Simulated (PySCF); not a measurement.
**Distorted geometries of [Re(Cp)(CO)2]2+**

[Re(Cp)(CO)2]2+ (triplet). PySCF 2.14.0, UKS r2SCAN, Re def2-SVP with ECP60, C def2-SVP, H def2-SVP, O def2-SVP; non-relativistic Hamiltonian with scalar-relativistic core potentials where named; density fitting; no spin-orbit coupling. Relaxed geometry:

```xyz
15

Re    0.0000   -0.2167   -0.1497
C     0.0000    1.1356    1.5710
C    -1.1821    0.3114    1.7490
C    -0.7269   -1.0114    1.9418
C     0.7269   -1.0114    1.9418
C     1.1821    0.3114    1.7490
H     0.0000    2.2187    1.3863
H    -2.2218    0.6534    1.7366
H    -1.3608   -1.8994    2.0517
H     1.3608   -1.8994    2.0517
H     2.2218    0.6534    1.7366
C     1.4806    0.0960   -1.5511
O     2.3372    0.2812   -2.2626
C    -1.4806    0.0960   -1.5511
O    -2.3372    0.2812   -2.2626
```

Task: Order these distorted geometries by energy above the relaxed one, lowest first.
A.
```xyz
15

Re   -0.1188   -0.2754   -0.1781
C     0.0102    1.0888    1.4235
C    -1.2202    0.3601    1.8058
C    -0.6069   -0.9856    1.9264
C     0.8899   -0.9070    2.1871
C     0.9359    0.1896    1.8577
H    -0.0709    2.1677    1.3893
H    -2.1994    0.8036    1.5255
H    -1.4579   -1.9608    1.9055
H     1.3095   -1.9643    2.0561
H     2.2694    0.7661    1.9488
C     1.6043   -0.0303   -1.6045
O     2.4185    0.2300   -2.2381
C    -1.3561    0.1425   -1.6353
O    -2.4073    0.3749   -2.2311
```
B.
```xyz
15

Re   -0.0364   -0.1184   -0.2743
C    -0.0609    1.0986    1.5699
C    -1.0631    0.2968    1.7576
C    -0.7182   -0.9641    1.8073
C     0.7982   -1.0785    2.0061
C     1.1224    0.2506    1.6581
H    -0.0867    2.2051    1.3758
H    -2.2650    0.5800    1.6557
H    -1.1937   -2.0347    2.0345
H     1.3408   -1.9888    2.0187
H     2.1391    0.5048    1.8564
C     1.4883    0.3728   -1.4516
O     2.2226    0.3465   -2.2789
C    -1.4042    0.1558   -1.2641
O    -2.2831    0.3734   -2.3326
```
C.
```xyz
15

Re    0.0299   -0.2721   -0.2050
C     0.0428    1.1231    1.5567
C    -1.2126    0.3818    1.8166
C    -0.7662   -1.0962    1.9606
C     0.7447   -1.1616    1.9361
C     1.1700    0.5227    1.6824
H     0.0659    2.1540    1.4696
H    -2.2267    0.7176    1.7699
H    -1.4807   -2.2288    2.1028
H     1.3604   -1.8401    2.0858
H     2.1787    0.6429    1.5887
C     1.7267    0.2701   -1.5504
O     2.2032    0.3461   -2.1461
C    -1.5677    0.0467   -1.6946
O    -2.2684    0.3939   -2.2347
```

Result: B (5.85 eV), A (7.87 eV), C (29.67 eV).

Task: Which forces (eV/Å) act in the one that lies 7.87 eV up?

Result: 
```
Re    2.55  -0.48   0.04
C    -5.17   1.35   1.33
C     1.34  -1.19  -2.45
C    -7.28  -2.83   0.29
C    -5.73 -21.77   2.70
C    15.08  22.35  -4.15
H     0.94   0.63  -0.43
H    -0.08  -0.87   0.83
H     2.83   2.38   0.32
H     0.80   1.79   1.26
H    -3.56  -1.47  -0.66
C    -8.13  -2.32   6.21
O     7.42   2.20  -5.71
C    -8.38   1.73  -2.92
O     7.36  -1.51   3.31
```
Forces carry noise of the integration grid, about 0.01 to 0.03 eV/Å.

No frequency check is given that shows the relaxed geometry to be a minimum. Open shells may have lower solutions than the one found.

Run times: 4 timed runs behind this (inputs of 15 atoms) took 26 s to 7.9 min of wall time each, on 4 threads of Arm Neoverse V2. The hosts were shared with other jobs.
